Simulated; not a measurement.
Coupled-cluster diagnostics for the cluster As₂S (the lowest singlet isomer of a short search).

Geometry of the singlet (PBE0-D4/def2-TZVP):

```csv
atom,x (Å),y (Å),z (Å)
As1,0.483,0.660,0.994
As2,-0.942,-0.845,0.247
S3,0.460,0.185,-1.241
```

Correlated methods freeze 23 core orbitals; core or outer-core shells of As are correlated, in sets that lack core-valence functions. In CCSD on the charge 1 doublet the largest single amplitude is 0.26, so its Hartree–Fock determinant may place the open shell otherwise than the density functionals do. The geometry of the singlet was relaxed on an unsound state (restricted singlet, unstable towards broken spin symmetry). At PBE0-D4/def2-TZVP a broken-symmetry singlet of charge 0 lies 1.62 eV below the quintet, each at its own geometry. The structure comes from a short search, and lower isomers may exist.

Geometry of the charge 0 triplet (PBE0-D4/def2-TZVP):

```xyz
3

As    0.821   -0.996    0.414
As   -0.401    1.059    0.744
S    -0.419   -0.063   -1.157
```

Geometry of the charge 0 quintet (PBE0-D4/def2-TZVP):

```xyz
3

As    1.182    0.970    0.991
As   -0.535   -0.764   -1.565
S    -0.647   -0.206    0.574
```

(1) Estimate the CCSD(T) correlation energy, the shares of MP2 and (T), T1 and the reference's ⟨S²⟩ for: charge 0, singlet, own geometry in def2-TZVPP; charge 0, triplet, own geometry in def2-TZVPP; charge 0, quintet, own geometry in def2-TZVPP; charge 1, doublet, vertical in def2-TZVPP; and the rough time on 4 threads of Arm Neoverse N1 on a shared host.

## Answers

(1) 
```
                          state       basis  correlation (eV)  MP2 share (%)  (T) share (%)     T1  ⟨S²⟩ (pure)  wall time                        remarks
charge 0, singlet, own geometry  def2-TZVPP           -19.858           94.4            5.5  0.013  0.00 (0.00)       10 s        restricted SCF unstable
charge 0, triplet, own geometry  def2-TZVPP           -18.813           93.4            5.0  0.017  2.04 (2.00)       34 s                              –
charge 0, quintet, own geometry  def2-TZVPP           -17.639           92.4            4.4  0.017  6.05 (6.00)       34 s                              –
    charge 1, doublet, vertical  def2-TZVPP           -18.795           91.5            5.4  0.045  1.02 (0.75)       38 s  spin-contaminated (⟨S²⟩ 1.02)
```
Customary marks for T1 are 0.02 (closed shells), 0.045 (open shells) and about 0.05 (3d metals). T1 exceeds 0.02 in 1 of 4 rows and 0.045 in 0; the higher it lies, the less the single-reference result can be trusted.
